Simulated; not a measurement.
Reactions of H6NPSi (`N[SiH2]P`).

Calculated with an electronic-structure code (gas phase, PBE0-D4/def2-TZVP geometries, no zero-point term in ΔE). CBS: MP2 limit from def2 TZ/QZ plus the TZ coupled-cluster correction, frozen cores. This one scheme is used for every species. DFT in def2-TZVPP. For Ga, Ge outer-core shells are correlated without core-valence functions, which leaves a few kJ/mol of doubt a bond. Scalar relativity is left out up to krypton. Each species was taken in one conformer, which may not be the lowest.

```csv
reaction,HF/CBS(def2) (kJ/mol),ωB97X-V (kJ/mol),CCSD(T)/CBS(def2) (kJ/mol)
`N[SiH2]P` + `C#N` → `N#C[SiH2]P` + NH₃,7,2,1
`N[SiH2]P` + `C=CS` → `C=CS[SiH2]N` + PH₃,-53,-51,-53
`N[SiH2]P` + `O=CO` → `N[SiH2]OC=O` + PH₃,-104,-83,-84
`N[SiH2]P` + `C#CCS` → `C#C[SiH2]P` + `NCS`,57,54,53
`N[SiH2]P` + `C[O][Ge][S]C` → `CO[SiH2]P` + `C[S][Ge][NH2]`,-37,-29,-30
`N[SiH2]P` + `N[SiH](O)Cl` → `N[SiH2]O[SiH](N)Cl` + PH₃,-131,-111,-111
`N[SiH2]P` + `N[SiH2]O[Si](N)(F)F` → `N[SiH2][Si](N)(F)F` + `N[SiH2]OP`,188,175,186
`N[SiH2]P` + CH₃NH₂ → `CNP` + `N[SiH3]`,25,39,44
`N[SiH2]P` + `[PH2][GaH2]` → `P[PH][GaH2]` + `N[SiH3]`,36,22,14
`N[SiH2]P` + `[SiH3][GaH2]` → `P[SiH2][GaH2]` + `N[SiH3]`,-3,-2,-4
```

Largest T1 diagnostic: 0.016, for `O=CO`.

Wall times of runs on species here: PBE0-D4/def2-TZVP vibrational analysis (20 runs), 3.6 s to 3.1 min each. They ran on 2 to 4 threads of various AMD EPYC, Arm Neoverse and Intel Xeon processors (where recorded). Some shared hosts; development build.
